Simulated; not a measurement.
One change: `C[SiH]([SiH3])BN` becomes `C[SiH2]BN`.

PBE0-D4/def2-TZVP geometries, multiplicity 1. Each molecule was computed in one conformer, which needn't be the lowest.

```tsv
property	`C[SiH]([SiH3])BN`
HOMO–LUMO gap (B3LYP/def2-TZVPP) / eV	6.24
HOMO energy (PBE0/def2-TZVPP) / eV	-7.31
size of the dipole moment (B3LYP/def2-TZVPP) / D	2.27
LUMO energy (ωB97M-V/def2-TZVPP) / eV	1.12
LUMO energy (PBE/def2-TZVPP) / eV	-1.59
HOMO–LUMO gap (PBE0/def2-TZVPP) / eV	6.60
```

(1) What does the change do to each property? (Estimate.)

Answers

(1) The calculation gave: 
```tsv
property	`C[SiH2]BN`	shift
HOMO–LUMO gap (B3LYP/def2-TZVPP) / eV	6.72	0.48
HOMO energy (PBE0/def2-TZVPP) / eV	-7.56	-0.25
size of the dipole moment (B3LYP/def2-TZVPP) / D	1.98	-0.29
LUMO energy (ωB97M-V/def2-TZVPP) / eV	1.40	0.28
LUMO energy (PBE/def2-TZVPP) / eV	-1.39	0.20
HOMO–LUMO gap (PBE0/def2-TZVPP) / eV	7.10	0.50
```

With PBE0 the HOMO falls by 0.25 eV and the LUMO rises by 0.25 eV, so the gap widens by about 0.50 eV. PBE moves the HOMO by -0.14 eV and ωB97M-V by -0.37 eV. Dipoles are sizes alone; their direction can turn.

B3LYP here is the variant with VWN-RPA as its local correlation; programs differ in this.

Positive LUMOs are unbound, so they and the gaps depend on the basis.

Wall times of runs on species here (12 to 15 atoms): PBE0-D4/def2-TZVPP single point (2 runs), 4 to 4.2 s each on 2 to 4 threads; B97M-V/def2-TZVPP single point, 15 s on 2 threads; PBE0-D4/def2-TZVP relaxation (2 runs), 26 to 37 s each on 2 to 4 threads; PBE0-D4/def2-TZVP vibrational analysis, 3.2 min on 2 threads. The processor was Arm Neoverse V2. The hosts were shared, and the program was a development build.
